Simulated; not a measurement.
Effect of the nuclear size on the nobelium ion No+, [Rn] 5f14 7s1. Calculated with a radial shooting solver on a logarithmic mesh with Libxc functionals: Dirac Kohn-Sham, LDA (Slater exchange, Perdew-Wang correlation), spin-unpolarised, spherical densities, finite nucleus; Fermi nuclear charge, rms radius 5.9 fm. The rms radius is varied about that value; shifts are against it.

rms radius (fm),total energy shift (eV),density at nucleus (e/bohr^3),1s1/2 shift (meV),2s1/2 shift (meV),5p1/2 shift (meV),6s1/2 shift (meV),6p1/2 shift (meV),7s1/2 shift (meV),7p1/2 (empty) shift (meV)
4.9669,-286,1.635e+07,-107000,-20200,-40.6,-73.3,-4.31,-5.97,0.877
5.3739,-163,1.544e+07,-60900,-11500,-23.2,-41.7,-2.46,-3.40,0.499
5.8989,0,1.443e+07,0.000,0.000,0.000,0.000,0.000,0.000,0.000
6.2823,122,1.378e+07,45500,8570,17.4,31.1,1.85,2.53,-0.371
6.7601,276,1.306e+07,103000,19500,39.5,70.5,4.21,5.75,-0.841

Slopes of the eigenvalues against <r^2> in GHz/fm^2, as finite differences over the two radii next to the reference (eigenvalue slopes, not the field-shift constants of lines): 1s1/2 2430000, 2s1/2 458000, 5p1/2 926, 6s1/2 1660, 6p1/2 98.4, 7s1/2 135, 7p1/2 (empty) -19.9.

Timing: 5 timed runs behind this took 0.2 s of wall time each, on one thread (processor not recorded).
